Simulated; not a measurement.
Results of a calculation; reference values are marked as such.
All-electron atom: Og I in [Rn] 5f14 6d10 7s2 7p4 6f2 (a chosen configuration; the ground configuration is not known). Code: a radial shooting solver on a logarithmic mesh with Libxc functionals. Model: non-relativistic Kohn-Sham, PBEsol, spin-polarised, spherical densities, point nucleus; open shells are filled with parallel spins first (spin-orbit coupling, left out, can overturn this in heavy ions); relativity is left out, which matters for an element this heavy.

Normalised radial functions P(r) = r R(r), r in bohr:

```
   r/bohr * 6d up, o 7p up, + 7p down (the largest magnitude, 0.973, reaches the edge; | marks zero, & curves that meet)
0.0005084                             &
0.0008759                             &
 0.001497                             &
 0.002579                             &
 0.004409                             &
 0.007595                             *&
  0.01298                             |*&
  0.02237                             | *&
  0.03823                             | &  *
  0.06586                           & |       *
   0.1126                           & |*
   0.1939                  *          |    &
   0.3315                          &  |       *
   0.5711                            &|       *
   0.9761  *                          |        &
    1.682          *     &            |
    2.874           &              *  |
    4.952                        &    *
    8.464                             &
    14.58                             &
    24.92                             &
```

6d up: eigenvalue -49.951 eV, 3 radial nodes at r = 0.115, 0.284, 0.639 bohr, <r> = 1.27 bohr, 90 % of the charge inside 1.83 bohr. 7p up: eigenvalue -12.101 eV, 5 radial nodes at r = 0.0499, 0.134, 0.289, 0.587, 1.28 bohr, <r> = 2.69 bohr, 90 % of the charge inside 3.86 bohr. 7p down: eigenvalue -10.486 eV, 5 radial nodes at r = 0.0499, 0.134, 0.288, 0.587, 1.27 bohr, <r> = 2.70 bohr, 90 % of the charge inside 3.92 bohr.

Cost: the calculation behind this took 0.98 s of wall time on one thread (processor not recorded).
